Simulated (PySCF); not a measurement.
Screening by computed properties: pick the candidate that meets the target.

Each SMILES stands for a single optimised conformer of the isolated species, non-relativistic unless stated. Electronic properties by PySCF.

Dipoles, sizes and rotational constants follow the conformer. The torsions of the flexible species, by atom-mapped SMILES:
- `[CH2:1]=[C:2]([CH3:3])[CH2:4][CH2:5][C:6]([F:7])([F:8])[F:9]`: C1–C2–C4–C5 -106°, C2–C4–C5–C6 178°, C4–C5–C6–F7 179°
- `[CH2:1]=[C:2]([F:3])/[CH:4]=[CH:5]/[C:6]#[N:7]`: C1–C2–C4–C5 180°
- `[NH2:1][c:2]1[cH:3][cH:4][cH:5][c:6]([F:7])[cH:8]1`: H–N1–C2–C3 20°, H–N1–C2–C3 163°
- `[F:1][CH:2]([F:3])[O:4][c:5]1[n:6][cH:7][n:8][o:9]1`: F1–C2–O4–C5 149°, C2–O4–C5–N6 -3°
- `[CH2:1]=[CH:2][c:3]1[cH:4][c:5]([F:6])[cH:7][nH:8]1`: C1–C2–C3–C4 0°

Problem. Wanted: electronic spatial extent ⟨r²⟩ about the centre of nuclear charge below 1000 bohr² (PBE0/def2-SVPD) and HOMO energy above -7 eV (PBE0/def2-SVPD), at GFN2-xTB geometries. Which candidate meets both?
A. `C=C(C)CCC(F)(F)F`
B. `FC(F)Oc1ncno1`
C. `C=C(/C=C/C#N)F`
D. `Nc1cccc(F)c1`
E. `C=Cc1cc(F)c[nH]1`

Solution. D. Computed values:
```
         species  electronic spatial extent ⟨r²⟩ about the centre of nuclear charge  HOMO energy
    Nc1cccc(F)c1                                                          910 bohr²     -6.17 eV
  C=C(/C=C/C#N)F                                                          963 bohr²     -7.70 eV
C=Cc1cc(F)c[nH]1                                                         1022 bohr²     -5.94 eV
   FC(F)Oc1ncno1                                                         1185 bohr²     -8.67 eV
C=C(C)CCC(F)(F)F                                                         1572 bohr²     -7.52 eV
```

Problem. Wanted: lowest triplet excitation (Tamm–Dancoff) below 2.8 eV (TDA PBE0/def2-SVPD) and lowest singlet excitation below 6.7 eV (TDDFT PBE0/def2-SVPD), at GFN2-xTB geometries. Which candidate meets both?
A. `Nc1cccc(F)c1`
B. `C=C(C)CCC(F)(F)F`
C. `FC(F)Oc1ncno1`
D. `C=Cc1cc(F)c[nH]1`
E. `C=C(/C=C/C#N)F`

Solution. E. Computed values:
| species | lowest triplet excitation (Tamm–Dancoff) | lowest singlet excitation |
| --- | --- | --- |
| C=C(/C=C/C#N)F | 2.72 eV | 5.09 eV |
| C=Cc1cc(F)c[nH]1 | 2.95 eV | 4.75 eV |
| Nc1cccc(F)c1 | 3.92 eV | 4.91 eV |
| C=C(C)CCC(F)(F)F | 4.40 eV | 6.92 eV |
| FC(F)Oc1ncno1 | 4.68 eV | 6.43 eV |

Timing: 5 timed runs behind this (TDDFT PBE0/def2-SVPD; inputs of 11 to 18 atoms) took 18 to 71 s of wall time each (median 27 s), on one thread of various Arm Neoverse and Intel Xeon processors. The hosts were shared, so the times are rough.
